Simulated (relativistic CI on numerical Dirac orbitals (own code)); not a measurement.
A reference radial Dirac CI calculation of Am²⁺ gave the lowest total energy -30409.13276 Ha in 14 SCF steps, from this input:

```
atom Am  Z=95  charge=2  electrons=93
nucleus A=243  rms_radius_fm=5.9048
hamiltonian dirac-coulomb  breit=on  qed=on  c_scale=1
orbitals kli  potential=per-configuration
slater_scale 1
correlation none
mixing on
grid step=0.0125 r_max=86.5
scf mixing=0.4 start=green max_iterations=150 tolerance=2e-08 node_fill=0.05
configurations
  [Rn] 5f7
end
```

One setting was then changed (and the iteration limit cut to 62), and the output read:

```
error: configuration [Rn] 5f7 has 93 electrons, the ion has 91
end: refused
```

**Question.** Which setting was changed?
A. SCF tolerance
B. end of the grid
C. start potential
D. charge

**Answer.** D. The charge 4. This setting is bad on purpose; its numbers may not be properties of the ion.
